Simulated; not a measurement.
Task: Charge is removed step by step from the 6p (averaged over the sub-levels emptied) level of the thorium ion Th+, starting from [Rn] 6d1 7s2. Level of theory: Dirac Kohn-Sham, LDA (Slater exchange, Perdew-Wang correlation), spin-unpolarised, spherical densities, finite nucleus; open shells are shared between the two j in proportion to 2j + 1; Fermi nuclear charge, rms radius 5.7848 fm (a radial shooting solver on a logarithmic mesh with Libxc functionals). At the starting occupation the eigenvalue is -31.374 eV. Estimate the energy to remove one whole electron from this level, the eigenvalue at the end, and how far E(n) bends from a straight line.

Result: Delta-SCF 36.388 eV; final eigenvalue -41.546 eV; the deviation from the straight line is -1.272 eV at 0.5 electron removed, the largest on the grid computed. Slater's transition state (half an electron removed) gives 36.352 eV. Integrating minus the eigenvalue over the occupation (Janak's theorem) gives 36.388 eV. The mean slope of the eigenvalue, de/dn, is 10.2 eV per electron.

Cost: 5 timed runs behind this needed 0.21 to 0.24 s of wall time each (median 0.22 s), on one thread of Intel Xeon Platinum 8488C. The hosts were shared, so the times are rough.
